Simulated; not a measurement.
mer-Cr(NCMe)3(CO)3 (C9H9CrN3O3), 25 atoms. Hardware: 2 threads of AMD EPYC 7R13 on a shared host and a share (18 GiB) of an NVIDIA H100 80GB HBM3.

Correlated methods freeze 20 core orbitals; core or outer-core shells of Cr are correlated, in sets that lack core-valence functions. Single mean-field runs in def2-TZVP are fitted with def2-universal-jkfit.

**Question.** How many basis functions does each of these runs have, and roughly what does it cost? r2SCAN-D4/def2-SVP, charge 0 singlet, relaxation, 7 steps; MP2/def2-TZVP, charge 0 singlet, energy, from earlier orbitals; PBE0-D4/def2-TZVP, charge 0 singlet, energy, from earlier orbitals; PBE-D4/def2-SVP, charge 0 singlet, energy, from earlier orbitals; PBE-D4/def2-TZVP, charge 0 singlet, energy and forces, from earlier orbitals; HF/STO-3G, charge 0 singlet, energy; CCSD(T)/def2-SVP, charge 0 singlet, energy, from earlier orbitals; B97M-V/def2-TZVP, charge 0 singlet, energy, from earlier orbitals; PBE0-D4/def2-SVP, charge 0 singlet, energy, from earlier orbitals; r2SCAN-D4/def2-TZVP, charge 0 singlet, energy, from earlier orbitals.

**Answer.** Other jobs shared the machine, so times can vary by a factor of up to 3.

| run | functions | fitting or Cholesky vectors | wall time | peak host memory (GiB) |
| --- | --- | --- | --- | --- |
| HF/STO-3G, charge 0 singlet, energy | 102 | 1452 | 3 s | 0.76 |
| PBE-D4/def2-SVP, charge 0 singlet, energy, from earlier orbitals | 286 | 3286 | 3.3 s | 0.97 |
| PBE0-D4/def2-TZVP, charge 0 singlet, energy, from earlier orbitals | 564 | 1563 | 3.7 s | 1 |
| PBE0-D4/def2-SVP, charge 0 singlet, energy, from earlier orbitals | 286 | 3401 | 4 s | 1 |
| PBE-D4/def2-TZVP, charge 0 singlet, energy and forces, from earlier orbitals | 564 | 1563 | 4.6 s | 1 |
| r2SCAN-D4/def2-TZVP, charge 0 singlet, energy, from earlier orbitals | 564 | 1563 | 5 s | 1 |
| B97M-V/def2-TZVP, charge 0 singlet, energy, from earlier orbitals | 564 | 1563 | 6.5 s | 1.2 |
| MP2/def2-TZVP, charge 0 singlet, energy, from earlier orbitals | 564 | 3844 | 10 s | 1.2 |
| r2SCAN-D4/def2-SVP, charge 0 singlet, relaxation, 7 steps | 286 | 3286 | 24 s | 1 |
| CCSD(T)/def2-SVP, charge 0 singlet, energy, from earlier orbitals | 286 | 2947 | 31 s | 2.4 |
